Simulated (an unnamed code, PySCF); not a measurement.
Al(Cl)3(NH3) (AlCl₃H₃N), SMILES N.[Al]([Cl])([Cl])[Cl] (of its parts, which are bonded in the computed structure), neutral, multiplicity 1. Atoms are numbered in the order given.

```xyz
8

Al     0.0000     0.0000    -0.0048
Cl    -1.5844     1.3628     0.3896
Cl     1.9724     0.6906     0.3897
Cl    -0.3880    -2.0534     0.3897
N      0.0000     0.0000    -2.0239
H     -0.1784    -0.9423    -2.3832
H      0.9053     0.3167    -2.3831
H     -0.7269     0.6257    -2.3831
```
Charge 0, spin multiplicity 1.

Geometry optimised at B3LYP-D3(BJ)/def2-SVP. The isomer is the one that the SMILES or the coordinates give; other isomers of the formula were not compared.

Two levels are set side by side: PBE-D3(BJ)/def2-SVP (unnamed code) and B3LYP-D3(BJ)/def2-SVP (unnamed code). Each level has its own optimised geometry; the coordinates shown are those of the second. Frequencies come from the Hessian of PySCF at each geometry. Differences are taken from unrounded values.

```tsv
quantity	B3LYP-D3(BJ)
mean bond length (Å)	1.639
bond Al1–Cl2 (Å)	2.127
bond Al1–Cl3 (Å)	2.127
bond Al1–Cl4 (Å)	2.127
bond Al1–N5 (Å)	2.019
bond N5–H6 (Å)	1.024
bond N5–H7 (Å)	1.024
bond N5–H8 (Å)	1.024
highest harmonic wavenumber (cm⁻¹)	3560
mean harmonic wavenumber (cm⁻¹)	1067
zero-point energy (kcal/mol)	27.45
```

Task: What does PBE-D3(BJ) give, and how far is it from B3LYP-D3(BJ)? (An estimate is asked for; the answer gives what the named calculation found.)

Result: 
| quantity | PBE-D3(BJ) | PBE-D3(BJ) minus B3LYP-D3(BJ) |
|---|---|---|
| mean bond length (Å) | 1.646 | 0.007 |
| bond Al1–Cl2 (Å) | 2.133 | 0.007 |
| bond Al1–Cl3 (Å) | 2.133 | 0.007 |
| bond Al1–Cl4 (Å) | 2.133 | 0.007 |
| bond Al1–N5 (Å) | 2.028 | 0.009 |
| bond N5–H6 (Å) | 1.031 | 0.007 |
| bond N5–H7 (Å) | 1.031 | 0.007 |
| bond N5–H8 (Å) | 1.031 | 0.007 |
| highest harmonic wavenumber (cm⁻¹) | 3492 | -68 |
| mean harmonic wavenumber (cm⁻¹) | 1039 | -28 |
| zero-point energy (kcal/mol) | 26.74 | -0.72 |

Exact exchange shortens and stiffens bonds; PBE has none. Differences between two approximate levels are no errors against the true value.
